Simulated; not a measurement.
Removal energies from the meitnerium ion Mt5+, [Rn] 5f14 6d4, by Delta-SCF beside the eigenvalue of the level emptied. All-electron calculation, scalar-relativistic Kohn-Sham, r2SCAN, spin-polarised, spherical densities, finite nucleus; meta-GGA in the generalised Kohn-Sham scheme; Fermi nuclear charge, rms radius of each element as measured or else 0.836 A^(1/3) + 0.57 fm. Program: a radial shooting solver on a logarithmic mesh with Libxc functionals. Open shells are filled with parallel spins first.

removed from              final configuration  Delta-SCF (eV)  -eigenvalue (eV)
6d                              [Rn] 5f14 6d3          67.149            60.711
6p                          [Hg] 5f14 6p5 6d4          115.03            107.49
5f                              [Rn] 5f13 6d4          120.06            109.21
6s            [Xe] 4f14 5d10 5f14 6s1 6p6 6d4          180.16            171.49

Run times: 5 timed runs behind this took 0.42 to 0.46 s of wall time each (median 0.44 s), on one thread (processor not recorded).
